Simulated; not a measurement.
`COC(OC)(OC)OC` → 5 C• + 12 H• + 4 O•  (atomization)

Calculated with an electronic-structure code (gas phase, PBE0-D4/def2-TZVP geometries, no zero-point term in ΔE). CCSD(T)/CBS adds triple-zeta CCSD(T) − MP2 to the extrapolated MP2 energy (def2 sets, frozen cores). This one scheme is used for every species, atoms too. Functionals use def2-TZVPP. Open shells (•) are unrestricted, without spin–orbit coupling. Spin–orbit coupling would lower the free atoms: a little for C, O. One conformer a species, not always the lowest.

| level | ΔE (eV) |
| --- | --- |
| LDA (SPW92) | 100.25 |
| CAM-B3LYP-D4 | 86.43 |
| ωB97M-V | 86.21 |
| PBE-QIDH | 85.31 |
| SCS-MP2/def2-TZVPP | 84.77 |
| HF/def2-QZVPP | 60.84 |
| MP2/def2-QZVPP | 86.69 |
| MP2/CBS(def2) | 87.58 |

(1) What does CCSD(T)/CBS give? (An estimate is asked.)

Largest T1 diagnostic among the species: 0.011.

Answers

(1) The program gave: +85.92 eV. The listed levels differ from it by 14.33, 0.51, 0.29, -0.61, -1.15, -25.08, 0.77, 1.66 eV.

The D4 term adds +0.76 eV with B3LYP and +0.41 eV with PBE0; it sums over pairs of atoms, weighted by their polarisabilities, and B3LYP, whose exchange is more repulsive, gets the larger term. In def2-TZVPP, CCSD(T) changes the Hartree–Fock value by +23.02 eV (the triples alone add +1.39 eV) and MP2 changes it by +24.68 eV; breaking electron pairs costs correlation energy, which Hartree–Fock lacks. At CCSD(T), def2-SVP lies −3.84 eV from the extrapolated value and def2-TZVPP −2.15 eV: correlation converges slowly with the basis, and small sets miss more of it in the bonded molecule than in its fragments.

B3LYP here is the variant with VWN-RPA as its local correlation; programs differ in this.

For atomizations the MP2-based limit and the directly extrapolated one differ by several kJ/mol either way, and by 10 to 25 for some Ge, Se and Sn compounds, so smaller differences from it don't rank the levels.

Wall-clock times of runs on species here (21 atoms): CCSD(T)/def2-SVP single point, 4 s; wB97M-V/def2-TZVPP single point, 9 s; CAM-B3LYP-D4/def2-TZVPP single point, 9 s; B3LYP-D4/def2-TZVPP single point, 10 s; B97M-V/def2-TZVPP single point, 11 s; CCSD(T)/def2-TZVPP single point, 39 s. They ran on one NVIDIA H100 GPU, with 4 threads of AMD EPYC 7R13. The hosts and some GPUs were shared, and the program was a development build.
